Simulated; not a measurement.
Results of a calculation; reference values are marked as such.
The zirconium ion Zr4+, 36 electrons, occupied as [Kr].

Code: a radial shooting solver on a logarithmic mesh with Libxc functionals. Model: scalar-relativistic Kohn-Sham, PBEsol, spin-unpolarised, spherical densities, finite nucleus; Fermi nuclear charge, rms radius 4.2694 fm.

Energy parts (hartree):
total: -3593.61767
kinetic: 3694.80618
electron-nucleus: -8598.77117
Hartree: 1420.99210
exchange-correlation: -110.64478

Orbitals (lengths in bohr, moments of r in powers of bohr; r(max) is where P^2 peaks):
| orbital | occ. | eigenvalue (hartree) | <r^2> | <1/r> | r(max) |
|---|---|---|---|---|---|
| 1s | 2 | -656.1902 | 0.001854 | 41.23 | 0.02415 |
| 2s | 2 | -92.29891 | 0.03120 | 9.245 | 0.1370 |
| 2p | 6 | -82.49864 | 0.02456 | 9.010 | 0.1095 |
| 3s | 2 | -16.42974 | 0.2412 | 3.139 | 0.4084 |
| 3p | 6 | -13.23763 | 0.2489 | 2.981 | 0.4023 |
| 3d | 10 | -7.99577 | 0.2472 | 2.742 | 0.3470 |
| 4s | 2 | -3.51120 | 1.597 | 1.139 | 1.070 |
| 4p | 6 | -2.67473 | 1.965 | 1.015 | 1.163 |
| 4d | 0 | -1.48393 | 3.353 | 0.7652 | 1.440 |
| 5s | 0 | -1.21688 | 8.131 | 0.4893 | 2.544 |

The highest occupied level is 4p at -72.783 eV. The electron density at the nucleus is 7.597e+04 e/bohr^3 (large components only). The density falls to 0.001 e/bohr^3 at r = 2.89 bohr. For comparison, the ionisation energy in NIST's Atomic Spectra Database is 80.35 eV (semi-empirical). In exact Kohn-Sham theory the highest level is minus the ionisation energy, but local and semilocal functionals leave it too shallow, through self-interaction and a potential that decays too fast; potentials with the right tail come closer. Summed over all electrons, <r^2> = 19.65 bohr^2, which gives a Langevin (diamagnetic) susceptibility term of -15.6 x 10^-6 cm^3/mol.

Timing: the run behind this took 0.13 s (wall time) on one thread of Arm Neoverse N1. The host was shared with other jobs, which can slow a run.
